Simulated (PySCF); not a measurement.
This PySCF input asks for the NMR shieldings of SMILES C[C@@H](CC#N)NBN, C$_{4}$H$_{10}$BN$_{3}$; the geometry comes from GFN2-xTB.

```python
import basis_set_exchange as bse
import numpy as np
from pyscf import gto, dft
from pyscf.prop import nmr

atoms = """
C    -1.484610   -0.487973    1.243501
C    -0.608990   -0.564522   -0.009503
C    -1.344409    0.083083   -1.216987
C    -1.618484    1.471830   -0.970070
N    -1.820623    2.575705   -0.747452
N     0.669436    0.054134    0.203112
B     1.933768   -0.490505   -0.077279
N     3.088388    0.267243    0.145469
H    -2.427073   -1.007332    1.085578
H    -1.696619    0.550488    1.493067
H    -0.968011   -0.949539    2.081459
H    -0.427813   -1.614764   -0.263308
H    -2.288185   -0.435386   -1.402182
H    -0.712819    0.004692   -2.105838
H     0.589250    1.002094    0.542493
H     2.017711   -1.583191   -0.495238
H     4.015757   -0.076623   -0.019738
H     3.074568    1.206884    0.501260
"""
names = dict.fromkeys(["C", "N", "B", "H"], "pcSseg-1")
basis = {el: gto.basis.parse(bse.get_basis(n, elements=[el], fmt="nwchem")) for el, n in names.items()}
mol = gto.M(atom=atoms, basis=basis, charge=0, verbose=0)
mf = dft.RKS(mol, xc="PBE0")
mf.grids.level = 2
mf.grids.alignment = dft.numint.BLKSIZE   # the property module wants whole blocks of grid points
mf.conv_tol = 1e-9
mf.kernel()

calc = nmr.RKS(mf)   # GIAO
C = mf.mo_coeff
Co = C[:, mf.mo_occ > 0]
resp = mf.gen_response(singlet=True, hermi=2)
def vind(x):   # induced exchange potential for any number of trial vectors
    d = np.einsum("pi,xij,qj->xpq", C, 2 * x.reshape(-1, C.shape[1], Co.shape[1]), Co, optimize=True)
    return np.einsum("xpq,pi,qj->xij", resp(d - d.transpose(0, 2, 1)), C, Co, optimize=True).ravel()
mo1, _ = nmr.rhf.solve_mo1(calc, with_cphf=vind)
sigma = calc.kernel(mo1)
for i, s in enumerate(sigma):   # ppm
    w = np.linalg.eigvalsh((s + s.T) / 2)
    print("%2d %-2s iso %8.1f  s11 %8.1f  s22 %8.1f  s33 %8.1f" % (i, mol.atom_pure_symbol(i), w.mean(), *w))
```

Question: What does it print?

Answer: 
```
 0 C  iso    162.0  s11    140.6  s22    158.3  s33    187.0
 1 C  iso    134.2  s11    116.6  s22    129.7  s33    156.2
 2 C  iso    156.6  s11    145.7  s22    145.9  s33    178.1
 3 C  iso     63.5  s11    -50.7  s22    -47.7  s33    288.8
 4 N  iso    -35.5  s11   -212.8  s22   -198.8  s33    305.2
 5 N  iso    160.4  s11     95.4  s22    176.8  s33    208.9
 6 B  iso     77.6  s11     46.5  s22     77.0  s33    109.4
 7 N  iso    198.8  s11    140.2  s22    212.3  s33    243.7
 8 H  iso     30.7  s11     26.4  s22     27.8  s33     37.9
 9 H  iso     30.0  s11     26.5  s22     29.8  s33     33.6
10 H  iso     30.4  s11     26.3  s22     28.3  s33     36.5
11 H  iso     28.3  s11     25.3  s22     27.3  s33     32.3
12 H  iso     29.5  s11     25.1  s22     27.5  s33     35.8
13 H  iso     29.3  s11     25.1  s22     28.1  s33     34.6
14 H  iso     29.0  s11     23.1  s22     31.7  s33     32.2
15 H  iso     27.6  s11     25.7  s22     27.6  s33     29.6
16 H  iso     29.2  s11     23.5  s22     25.3  s33     38.7
17 H  iso     29.5  s11     23.5  s22     27.9  s33     36.9
```

These numbers come from an equivalent density-fitted implementation of the same equations, which agrees with the script to about 0.01 ppm for H and up to a few tenths of a ppm for heavy atoms, so last digits may differ.

Size and cost of the density-fitted run: 186 basis functions, 48 s wall time on 1 thread of an Arm Neoverse N1, shared host; peak memory 0.83 GiB.
